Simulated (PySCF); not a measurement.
# Substituent effects on heavy-element NMR

GIAO PBE0/pcSseg-1 with x2c-TZVPall-2c (s decontracted) on the heavy atoms, X2C, PBE0-D3(BJ)/def2-SVP geometries, gas phase, PySCF. M is the heaviest atom of each compound, L the lightest kind of atom bonded to it; the spin change is spin–orbit less spin-free X2C; one conformer each, equivalent atoms averaged; a dash stands where the basis or a missing run makes a value unusable.

Known, with spin–orbit coupling:
```csv
compound,M,"σ(M), ppm",L,"σ(L), ppm","spin change at L, ppm","size of Vzz(M), au"
MoCp(NO)2(CN),Mo,1295,C,80.2,+0.6,0.51
MoCp(NO)2Me,Mo,1111,C,80.4,+0.5,0.48
```

Task: Fill in the table for: MoCp(NO)2Br; MoCp(NO)2Cl; MoCp(NO)2F; MoCp(NO)2I.

Result: 
```csv
compound,M,"σ(M), ppm",L,"σ(L), ppm","spin change at L, ppm","size of Vzz(M), au"
MoCp(NO)2Br,Mo,872,C,77.7,+0.7,0.84
MoCp(NO)2Cl,Mo,834,C,77.4,+0.7,0.88
MoCp(NO)2F,Mo,804,C,76.8,+0.7,1.00
MoCp(NO)2I,I,6335,–,–,–,6.37
```

Run times: 12 timed runs behind this (inputs of 16 to 19 atoms) took 1.9 to 33 min of wall time each (median 7.6 min), on one thread of various AMD EPYC, Arm Neoverse and Intel Xeon processors. The hosts were shared with other jobs, which can slow a run.
